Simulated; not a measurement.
Species: Nb I. Configuration: [Kr] 4d4 5s1 (the NIST ground configuration). Calculated with a radial shooting solver on a logarithmic mesh with Libxc functionals: Dirac Kohn-Sham, BLYP, spin-unpolarised, spherical densities, point nucleus; open shells fill j = l - 1/2 first.

Spin-orbit splittings of the eigenvalues, e(l+1/2) - e(l-1/2), with zeta = 2 splitting/(2l+1) and mean radii in bohr:

shell,occ.,splitting (eV),zeta (eV),<r> j=l-1/2,<r> j=l+1/2
2p,6,95.84,63.89,0.1346,0.1391
3p,6,15.52,10.35,0.4387,0.4493
3d,10,2.890,1.156,0.4311,0.4346
4p,6,2.113,1.409,1.282,1.314
4d,4,0.1530,0.06118,2.219,2.256

The calculation behind this needed 0.16 s (wall time) on one thread (processor not recorded).
